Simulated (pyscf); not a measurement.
This saddle point was located with ωB97X-D3(BJ)/def2-SVP in PySCF.

```
N
C 1 1.4580
H 2 1.1074 1 109.63
H 2 1.1098 3 105.81 1 118.69
C 1 1.4623 2 113.83 3 47.32
H 5 1.1004 1 108.34 2 159.56
H 5 1.1084 6 106.18 1 117.49
C 2 1.5247 3 108.62 4 117.19
H 8 1.1001 2 110.65 3 -175.63
H 8 1.1013 9 108.54 2 -121.13
H 8 1.1017 9 107.90 10 -117.16
C 5 1.5301 6 109.22 7 118.43
H 12 1.1016 5 111.91 6 -179.87
H 12 1.1023 13 107.64 5 -122.19
H 12 1.1023 13 107.92 14 -116.41
H 1 1.3867 2 114.32 3 -86.73
N 16 1.3178 1 142.63 2 -114.16
H 17 1.0145 16 115.29 1 170.81
Ti 17 1.7372 18 170.21 16 145.21
N 19 1.8907 17 112.10 18 105.21
H 20 1.0166 19 125.96 17 -0.38
H 20 1.0190 21 109.17 19 171.28
N 19 1.8956 17 115.54 18 -29.31
H 23 1.0173 19 124.99 17 0.03
H 23 1.0189 24 108.89 9 116.62
```

Surface: singlet, charge 0. Lowest wavenumbers (cm⁻¹): 1764i, 41, 54, 69, 139.

**Question.** Which two sides does it connect, and which bonds change?

**Answer.** H₃C–CH₂–N(CH₂–CH₃)–Ti(NH₂)(NH₂)–NH₂ (SMILES CC[N](CC)[Ti]([NH2])([NH2])[NH2]) ⇌ HN=Ti(NH₂)–NH₂ (SMILES [NH]=[Ti]([NH2])[NH2]) + H₃C–CH₂–NH–CH₂–CH₃ (SMILES CCNCC), an elimination read from left to right: N–Ti, H–N broken and H–N formed. At ωB97M-D3(BJ)/def2-TZVP it lies +39.7 kcal/mol from the left side and -10.0 kcal/mol from the right (each side as separated species at their lowest minima found). On the product side the descent ends in an adduct with a N–Ti contact, 40.4 kcal/mol under the separated species and 26.8 kcal/mol under the saddle at ωB97X-D3(BJ)/def2-TZVP. At ωB97M-D3(BJ) the saddle lies under the separated products, which points to a path from their complex (located at ωB97X-D3(BJ) alone), and parting the products costs more than the saddle. What is counted as broken (N–Ti) persists as a longer contact in the product adduct; parting that adduct is a step of its own. At the saddle there is also a short H–Ti contact that neither side keeps. H₃C–CH₂–NH–CH₂–CH₃ lies 6.7 kcal/mol over its isomer H₃C–CH(CH₃)–CH₂–NH₂ (electronic energy, ωB97M-D3(BJ)/def2-TZVP). This is the saddle that the search found; another between the same sides may lie lower.
